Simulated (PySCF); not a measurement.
## C3H3NiO3P: core ionisation energies

Species: Ni(PH3)(CO)3, C₃H₃NiO₃P (singlet state).
Bonds: Ni1–P2, Ni1–C6, Ni1–C8, Ni1–C10, C6–O7, C8–O9, C10–O11. Hydrogens: H3, H4, H5 on P2.

Theory: delta-SCF UKS SCAN, pcX-2 on the ionised atom (unc-x2c-TZVPall on a metal), pcseg-1 elsewhere, spin-free X2C (PySCF). Vertical ΔSCF values, vacuum level as zero.

Task: Give the core binding energies atom by atom.

Result: 
```json
{"atom(s)": "P2", "bonded to": "3 H and Ni", "level": "P 1s", "binding energy (eV)": "2151.24", "2p1/2 (eV)": "–", "count": "1"}
{"atom(s)": "Ni1", "bonded to": "3 C and P", "level": "Ni 2p3/2", "binding energy (eV)": "859.77", "2p1/2 (eV)": "877.36", "count": "1"}
{"atom(s)": "O7/O9/O11", "bonded to": "C", "level": "O 1s", "binding energy (eV)": "539.45", "2p1/2 (eV)": "–", "count": "3"}
{"atom(s)": "C6/C8/C10", "bonded to": "O and Ni", "level": "C 1s", "binding energy (eV)": "293.18", "2p1/2 (eV)": "–", "count": "3"}
{"atom(s)": "P2", "bonded to": "3 H and Ni", "level": "P 2p3/2", "binding energy (eV)": "137.54", "2p1/2 (eV)": "138.43", "count": "1"}
```

Task: Which photon wavelength matches the P 2p3/2 of P2 threshold?

Result: λ = hc/E = 12398.42 eV Å / 137.54 eV = 90.144 Å.

Task: Express the binding energy of P 2p3/2 of P2 in atomic units and per mole.

Result: 137.54 eV = 5.0545 Eh = 13271 kJ/mol.

Atoms equivalent by their bonding share one computed value, that of the first of them. The unrestricted hole states depart most from a pure doublet (⟨S²⟩ = 0.75; over 0.85 named) for C 1s of C6/C8/C10 (0.93), which makes this value less certain. Spin–orbit and ligand-field terms were added within each 2p shell after the spin-free SCF. 2p1/2 minus 2p3/2 (ligand field included): Ni 17.59 eV, P 0.89 eV. Satellites of the metal's 2p lines aren't described. Isolated species at its PBE0-D3(BJ)/def2-SVP geometry, gas phase. Metal 2p energies of this one-determinant scheme are less reliable than its 1s energies.

Cost: the PySCF run behind this (11 atoms in its input) took 89 s (wall time) on one thread of Arm Neoverse V2, with a peak memory of 0.71 GiB. The host was shared with other jobs.
